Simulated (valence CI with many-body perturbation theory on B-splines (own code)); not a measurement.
E1 transitions of Fm XIX

Computed by valence CI with perturbative core correlation (CI+MBPT): four valence electrons over a frozen Dirac-Fock core [Xe] 4f14 5d10, a basis of 8 s, 8 p, 9 d, 9 f, 6 g, 3 h, 2 i functions for each j, with the one-electron correlation potential Σ1, the two-electron term Σ2, the three-electron term Σ3, Breit, model QED; selected CI, second order for the rest, scaled by the run's own slope (own B-spline code, finite nucleus).

No measured spectrum was set against this ion. As an estimate, terms of the open shell hold to a few per cent of their energy, and close levels can change places; configurations with another count of f electrons can be misplaced by thousands of cm⁻¹. Core correlation moves these levels by up to 16000 cm⁻¹, and in measured spectra 5 to 20 % of such shifts remained as error; rates that hang on mixing are uncertain with them.

Lines 1 to 50 of 212 in falling wavelength, among levels below 260910 cm⁻¹, chosen from the strongest by gf and those to the six lowest levels. Wavelengths and rates use the calculated energies, so an error of 2000 cm⁻¹ moves a line at 695.1 Å by 1.4 % and its rate by three times that or more. Electric multipoles are in the length gauge, E1 and E2 with the static RPA response of the core. Weak lines are less certain than strong ones. Lines between different terms over intervals too small for the method are left out, as are lines whose strength nearly cancels. Where a level lies close to another of its J and parity, the split of strength between their lines is uncertain. The highest levels of a list are the least certain.

Levels are named by their leading jj configuration (3d3/2^4 stands for four electrons in 3d with j = 3/2), which in mixed levels can hold well under half, so a name can repeat and another be missing. Letters in brackets count levels of one name in rising energy.

| λ vac (Å) | Upper | Lower | A (s⁻¹) | S (a.u.) |
| --- | --- | --- | --- | --- |
| 695.1 | (5f5/2^3 6s) J=2 [b] | (5f5/2 6s^2 6p1/2) J=2 | 2.09e+06 | 1.73e-03 |
| 671.6 | (5f5/2^3 6s) J=2 [a] | (5f5/2 5f7/2 6s^2) J=1 | 3.60e+06 | 2.69e-03 |
| 664.2 | (5f5/2^3 6s) J=4 | (5f5/2 5f7/2 6s^2) J=3 | 1.75e+04 | 2.28e-05 |
| 661.7 | (5f5/2^3 6s) J=4 | (5f5/2 5f7/2 6s^2) J=4 | 6.66e+05 | 8.57e-04 |
| 652.7 | (5f5/2^3 6s) J=2 [b] | (5f5/2 6s^2 6p1/2) J=3 | 6.54e+06 | 4.49e-03 |
| 650.8 | (5f5/2^2 6s 6p1/2) J=5 | (5f7/2 6s^2 6p1/2) J=4 | 2.81e+06 | 4.21e-03 |
| 646.1 | (5f5/2^2 5f7/2 6s) J=7 [a] | (5f7/2^2 6s^2) J=6 | 9.88e+05 | 1.97e-03 |
| 638.5 | (5f5/2^3 6s) J=4 | (5f5/2 5f7/2 6s^2) J=5 | 1.64e+03 | 1.89e-06 |
| 634.3 | (5f5/2^3 6s) J=3 | (5f5/2 6s^2 6p1/2) J=3 | 3.32e+06 | 2.93e-03 |
| 632.4 | (5f5/2^2 5f7/2 6s) J=3 [c] | (5f7/2^2 6s^2) J=2 | 5.16e+06 | 4.51e-03 |
| 627.7 | (5f5/2^3 6s) J=5 | (5f5/2 5f7/2 6s^2) J=4 | 2.33e+06 | 3.13e-03 |
| 621.4 | (5f5/2^3 6s) J=1 | (5f5/2^2 6s^2) J=0 | 8.28e+05 | 2.94e-04 |
| 618.0 | (5f5/2^2 5f7/2 6s) J=4 [d] | (5f7/2 6s^2 6p1/2) J=3 | 2.11e+06 | 2.21e-03 |
| 616.7 | (5f5/2^2 5f7/2 6s) J=2 [a] | (5f5/2 5f7/2 6s^2) J=1 | 4.67e+06 | 2.70e-03 |
| 616.5 | (5f5/2 5f7/2^2 6s) J=4 [b] | (5f7/2 6s^2 6p1/2) J=4 | 4.03e+06 | 4.19e-03 |
| 606.8 | (5f5/2^3 6s) J=5 | (5f5/2 5f7/2 6s^2) J=5 | 1.63e+06 | 1.97e-03 |
| 605.6 | (5f5/2^2 5f7/2 6s) J=5 [b] | (5f7/2^2 6s^2) J=4 | 4.82e+06 | 5.82e-03 |
| 605.4 | (5f5/2 5f7/2 6s 6p1/2) J=5 | (5f7/2 6s^2 6p1/2) J=4 | 2.00e+06 | 2.41e-03 |
| 602.2 | (5f5/2^2 5f7/2 6s) J=6 [b] | (5f7/2^2 6s^2) J=6 | 3.46e+06 | 4.85e-03 |
| 594.7 | (5f5/2^3 6s) J=3 | (5f5/2 5f7/2 6s^2) J=2 | 4.01e+06 | 2.91e-03 |
| 588.0 | (5f5/2^2 5f7/2 6s) J=2 [a] | (5f5/2 5f7/2 6s^2) J=2 | 9.26e+06 | 4.65e-03 |
| 578.8 | (5f5/2^3 6s) J=2 [a] | (5f5/2 5f7/2 6s^2) J=3 | 3.78e+06 | 1.81e-03 |
| 578.1 | (5f5/2^2 5f7/2 6s) J=1 [a] | (5f5/2 5f7/2 6s^2) J=1 | 6.46e+06 | 1.85e-03 |
| 577.2 | (5f5/2^2 6s 6p1/2) J=3 [a] | (5f7/2^2 6s^2) J=2 | 7.64e+06 | 5.07e-03 |
| 575.8 | (5f5/2 5f7/2 6s 6p1/2) J=4 | (5f7/2 6s^2 6p1/2) J=3 | 1.18e+07 | 1.00e-02 |
| 575.1 | (5f5/2^2 5f7/2 6s) J=6 [c] | (5f7/2^2 6s^2) J=6 | 1.61e+06 | 1.97e-03 |
| 573.8 | (5f5/2^2 5f7/2 6s) J=3 [b] | (5f5/2 6s^2 6p1/2) J=3 | 6.09e+06 | 3.98e-03 |
| 572.9 | (5f5/2^2 5f7/2 6s) J=2 [b] | (5f5/2 5f7/2 6s^2) J=1 | 3.12e+06 | 1.45e-03 |
| 571.5 | (5f5/2^2 6s 6p1/2) J=3 [b] | (5f7/2^2 6s^2) J=2 | 4.03e+06 | 2.60e-03 |
| 567.5 | (5f5/2^2 5f7/2 6s) J=7 [b] | (5f7/2^2 6s^2) J=6 | 2.30e+06 | 3.11e-03 |
| 566.7 | (5f5/2^2 5f7/2 6s) J=2 [d] | (5f7/2^2 6s^2) J=2 | 3.26e+06 | 1.47e-03 |
| 559.2 | (5f5/2 5f7/2^2 6s) J=1 | (5f7/2^2 6s^2) J=2 | 1.18e+07 | 3.05e-03 |
| 556.8 | (5f5/2^2 5f7/2 6s) J=5 [c] | (5f7/2^2 6s^2) J=6 | 5.33e+06 | 5.00e-03 |
| 556.5 | (5f5/2^3 6s) J=2 [b] | (5f5/2 5f7/2 6s^2) J=3 | 3.52e+05 | 1.50e-04 |
| 555.8 | (5f5/2^2 5f7/2 6s) J=6 [a] | (5f5/2 5f7/2 6s^2) J=5 | 1.81e+06 | 2.00e-03 |
| 555.1 | (5f5/2^3 6s) J=4 | (5f5/2^2 6s^2) J=4 | 4.28e+06 | 3.25e-03 |
| 554.8 | (5f5/2^2 5f7/2 6s) J=7 [c] | (5f7/2^2 6s^2) J=6 | 2.35e+07 | 2.97e-02 |
| 552.9 | (5f5/2^2 5f7/2 6s) J=1 [a] | (5f5/2 5f7/2 6s^2) J=2 | 1.26e+07 | 3.15e-03 |
| 551.6 | (5f5/2^2 5f7/2 6s) J=5 [a] | (5f5/2 5f7/2 6s^2) J=4 | 1.19e+07 | 1.09e-02 |
| 548.5 | (5f5/2 5f7/2^2 6s) J=5 [b] | (5f7/2^2 6s^2) J=6 | 3.27e+06 | 2.93e-03 |
| 546.4 | (5f5/2^2 6s 6p1/2) J=2 [a] | (5f5/2 6s^2 6p1/2) J=3 | 7.86e+06 | 3.16e-03 |
| 545.3 | (5f5/2^2 5f7/2 6s) J=2 [c] | (5f5/2 5f7/2 6s^2) J=1 | 7.51e+06 | 3.00e-03 |
| 545.1 | (5f5/2 5f7/2^2 6s) J=3 | (5f7/2^2 6s^2) J=2 | 9.07e+06 | 5.08e-03 |
| 544.9 | (5f5/2^2 6s 6p1/2) J=2 [b] | (5f7/2^2 6s^2) J=2 | 6.29e+06 | 2.51e-03 |
| 543.1 | (5f5/2^3 6s) J=3 | (5f5/2 5f7/2 6s^2) J=3 | 2.14e+06 | 1.18e-03 |
| 542.4 | (5f5/2^2 6s 6p1/2) J=5 | (5f7/2^2 6s^2) J=6 | 1.57e+06 | 1.36e-03 |
| 541.4 | (5f5/2^3 6s) J=3 | (5f5/2 5f7/2 6s^2) J=4 | 4.31e+05 | 2.36e-04 |
| 541.3 | (5f5/2^2 5f7/2 6s) J=3 [b] | (5f5/2 5f7/2 6s^2) J=2 | 7.58e+06 | 4.15e-03 |
| 539.8 | (5f5/2^2 6s 6p1/2) J=3 [b] | (5f5/2 6s^2 6p1/2) J=2 | 7.08e+06 | 3.85e-03 |
| 537.5 | (5f5/2^2 5f7/2 6s) J=2 [a] | (5f5/2 5f7/2 6s^2) J=3 | 3.36e+06 | 1.29e-03 |

Run time: the run behind this took 8.3 min of wall time on one thread of Intel Xeon at 2.3 GHz. The host was shared with other jobs, which can slow a run.
